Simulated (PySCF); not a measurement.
Match the calculated data to a structure.

All candidates are C6H8F3P.

- 1H NMR: chemical shifts (computed TMS as zero) by class: 6.41 (1 H), 2.76 (2 H), 2.16 (3 H), 2.03 (2 H) ppm [GIAO PBE0/pcSseg-1]
- 13C NMR: chemical shifts (computed TMS as zero) by class: 151.5 (1 C), 143.6 (1 C), 139.6 (1 C), 38.7 (1 C), 24.7 (1 C), 20.3 (1 C) ppm [GIAO PBE0/pcSseg-1]
- UV, first state: lowest singlet excitation: 5.51 eV (225 nm, f = 0.086) [TDDFT PBE0/def2-SVPD]
- Polarisability: 95.8 au [PBE0/def2-SVPD]
- Dipole: 2.85 D [PBE0/def2-SVPD]
- Rotational structure: rotational constants A, B, C: 1.594, 1.062, 0.849 GHz [PBE0-D3(BJ)/def2-SVP]
- Valence photoelectron: vertical ionisation energy: 8.77 eV [ΔSCF PBE0/def2-SVPD]

Gas-phase values; electronic properties from PySCF, density fitting. Levels stand in brackets. One conformer (not necessarily the lowest) at the PBE0-D3(BJ)/def2-SVP geometry, without solvent, vibrations or thermal averaging. NMR classes are plain means over equivalent atoms (diastereotopic ones count apart unless rotation or inversion swaps them), as if these changed places fast.

Question: Which candidate is it?
A. `CC1=CCCP1C(F)(F)F`
B. `CC(C)C1=CP1C(F)(F)F`
C. `CC1=C(C(F)(F)F)PCC1`
D. `CC#CP(C)CC(F)(F)F`
E. `C=[P@@]1(C(F)=C(F)F)C[C@H]1C`

Answer: A. It is `CC1=CCCP1C(F)(F)F`. Numbering: `[CH3:1][C:2]1=[CH:3][CH2:4][CH2:5][P:6]1[C:7]([F:8])([F:9])[F:10]`. 6 carbons fall into 6 classes; from least to most shielded: alkene CH carbon [C3] (151.5 ppm), fully substituted alkene carbon [C2] (143.6 ppm), CF3 carbon [C7] (139.6 ppm), allylic carbon [C4] (38.7 ppm), ring sp3 carbon bound to phosphorus [C5] (24.7 ppm), allylic carbon [C1] (20.3 ppm). Hydrogen classes from least to most shielded: 1 H on an alkene CH carbon, C3 (6.41 ppm), 2 H on an allylic carbon, C4 (2.76 ppm), 3 H on an allylic carbon, C1 (2.16 ppm), 2 H on an sp3 carbon bound to phosphorus, C5 (2.03 ppm). S1 is mainly HOMO→LUMO (weight 0.85); the largest Löwdin shares of the orbital it empties are 0.32 on the phosphine phosphorus, 0.19 on the fully substituted alkene carbon, 0.18 on the alkene CH carbon and 0.06 on the CF3 carbon, of the orbital it fills 0.29 on the alkene CH carbon, 0.25 on the fully substituted alkene carbon, 0.14 on the phosphine phosphorus and 0.06 on the CF3 carbon. The optimised geometry has point group C1 and is an asymmetric top.

The others, at the same levels:
- `C=[P@@]1(C(F)=C(F)F)C[C@H]1C` fails: its computed 13C shifts are 166.5 (1 C), 139.8 (1 C), 31.6 (1 C), 21.6 (1 C), 14.6 (1 C), -17.7 (1 C) ppm, 1H shifts are 1.81 (1 H), 1.60 (1 H), 1.54 (3 H), 1.16 (1 H), 0.66 (2 H) ppm and lowest singlet excitation is 3.87 eV (320 nm, f = 0.008) (against 5.51 eV).
- `CC1=C(C(F)(F)F)PCC1` fails: its computed 13C shifts are 161.2 (1 C), 134.9 (1 C), 128.9 (1 C), 44.2 (1 C), 19.5 (1 C), 18.4 (1 C) ppm, 1H shifts are 4.82 (1 H), 2.63 (2 H), 2.06 (2 H), 2.02 (3 H) ppm and lowest singlet excitation is 5.09 eV (243 nm, f = 0.138) (against 5.51 eV).
- `CC(C)C1=CP1C(F)(F)F` fails: it has 5 carbon classes against 6; its computed 13C shifts are 145.9 (1 C), 135.0 (1 C), 110.7 (1 C), 30.7 (1 C), 21.1 (2 C) ppm, 1H shifts are 7.35 (1 H), 2.91 (1 H), 1.34 (6 H) ppm and rotational constant A is 2.081 GHz (against 1.594 GHz).
- `CC#CP(C)CC(F)(F)F` fails: its computed 13C shifts are 130.9 (1 C), 111.3 (1 C), 82.4 (1 C), 39.5 (1 C), 16.7 (1 C), 6.1 (1 C) ppm, 1H shifts are 2.19 (2 H), 2.02 (3 H), 1.34 (3 H) ppm and rotational constant A is 2.211 GHz (against 1.594 GHz).

Each candidate is one conformer, not necessarily the lowest. Dipoles, sizes and rotational constants follow the conformer. The torsions of the flexible species, by atom-mapped SMILES:
- `[CH2:1]=[P@@:2]1([C:3]([F:4])=[C:5]([F:6])[F:7])[CH2:8][C@H:9]1[CH3:10]`: C1–P2–C3–F4 98°
- `[CH3:1][CH:2]([CH3:3])[C:4]1=[CH:5][P:6]1[C:7]([F:8])([F:9])[F:10]`: C1–C2–C4–C5 0°, C5–P6–C7–F8 47°
- `[CH3:1][C:2]#[C:3][P:4]([CH3:5])[CH2:6][C:7]([F:8])([F:9])[F:10]`: C3–P4–C6–C7 -178°, P4–C6–C7–F8 -55°

The conformers of `CC1=CCCP1C(F)(F)F` and `CC1=C(C(F)(F)F)PCC1` aren't listed.

Wall time of the runs with 18 atoms in the input: PBE0/pcSseg-1 NMR shielding (5 runs), 43 to 74 s each; PBE0-D3(BJ)/def2-SVP geometry optimisation (3 runs), 2.5 to 4.5 min each; TDDFT PBE0/def2-SVPD (3 runs), 2.5 to 5.3 min each. They ran on one thread of various Arm Neoverse and Intel Xeon processors. The times give a sense of scale, and aren't a controlled comparison. The hosts were shared, so the times are rough.
